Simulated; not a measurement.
Values are calculated unless marked as measured or tabulated.
Si3+, configuration [He] 2s2 2p5 3s1 3p1 (not the ground configuration).

Code: a radial shooting solver on a logarithmic mesh with Libxc functionals. Model: scalar-relativistic Kohn-Sham, r2SCAN, spin-polarised, spherical densities, finite nucleus; open shells are filled with parallel spins first; meta-GGA in the generalised Kohn-Sham scheme; Fermi nuclear charge, rms radius 3.1224 fm.

Energy parts (hartree):
| part | energy |
|---|---|
| total | -283.85917 |
| kinetic | 284.67465 |
| electron-nucleus | -656.85182 |
| Hartree | 107.39354 |
| exchange-correlation | -19.07552 |

Orbitals (lengths in bohr, moments of r in powers of bohr; r(90%) holds 90 % of the orbital's charge):
| orbital | occ. | eigenvalue (hartree) | <r> | <r^4> | r(90%) | <r^2> |
|---|---|---|---|---|---|---|
| 1s up | 1 | -68.61598 | 0.1113 | 0.0007221 | 0.199 | 0.01668 |
| 1s down | 1 | -68.51703 | 0.1111 | 0.0007172 | 0.198 | 0.01663 |
| 2s up | 1 | -7.41702 | 0.5479 | 0.2310 | 0.857 | 0.3569 |
| 2s down | 1 | -7.25522 | 0.5518 | 0.2353 | 0.864 | 0.3617 |
| 2p up | 3 | -5.78954 | 0.5093 | 0.2254 | 0.846 | 0.3236 |
| 2p down | 2 | -5.59311 | 0.5140 | 0.2301 | 0.854 | 0.3292 |
| 3s up | 1 | -1.71045 | 1.723 | 17.28 | 2.53 | 3.371 |
| 3p up | 1 | -1.34397 | 1.857 | 24.56 | 2.77 | 3.959 |

The highest occupied level is 3p up at -36.571 eV. The spin density at the nucleus is 8.654 e/bohr^3 (1s -1.344, 2s 1.627, 3s 8.371). Summed over all electrons, <r^2> = 9.712 bohr^2, which gives a Langevin (diamagnetic) susceptibility term of -7.69 x 10^-6 cm^3/mol. Spin moment in Bohr magnetons: 3. The density falls to 0.001 e/bohr^3 at r = 3.23 bohr.

Cost: the run behind this needed 0.12 s on one thread (processor not recorded).
